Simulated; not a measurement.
The cerium ion Ce4+, 54 electrons, occupied as [Kr] 4d8 5s2 5p6 4f2 (not the ground configuration). Calculated with a radial shooting solver on a logarithmic mesh with Libxc functionals: non-relativistic Kohn-Sham, r2SCAN, spin-unpolarised, spherical densities, point nucleus; meta-GGA in the generalised Kohn-Sham scheme; relativity is left out, which matters for an element this heavy.

Radial electron density D(r) = 4 pi r^2 rho(r):

```
   r/bohr * D(r) (the largest magnitude, 96.2, reaches the edge; | marks zero)
 0.001142 |*
 0.001499 | *
 0.001983 |  *
 0.002603 |    *
 0.003444 |       *
 0.004521 |           *
 0.005981 |                 *
 0.007851 |                        *
  0.01039 |                               *
  0.01363 |                                      *
  0.01804 |                                         *
  0.02368 |                                        *
  0.03133 |                                     *
  0.04146 |                                      *
  0.05441 |                                             *
    0.072 |                                                      *
   0.0945 |                                                     *
    0.125 |                                           *
   0.1641 |                                          *
   0.2172 |                                                *
    0.285 |                                      *
   0.3771 |                    *
    0.495 |                 *
    0.655 |                   *
   0.8597 |           *
    1.138 |     *
    1.505 |    *
    1.976 | *
    2.614 |*
    3.431 *
     4.54 *
```

D(r) has 4 maxima, at r = 0.0192, 0.0805, 0.219, 0.595 bohr, and minima at 0.0353, 0.147, 0.446 bohr, inside which lie 1.99, 11.33, 29.15 electrons.

Timing: the run behind this took 0.12 s of wall time on one thread (processor not recorded).
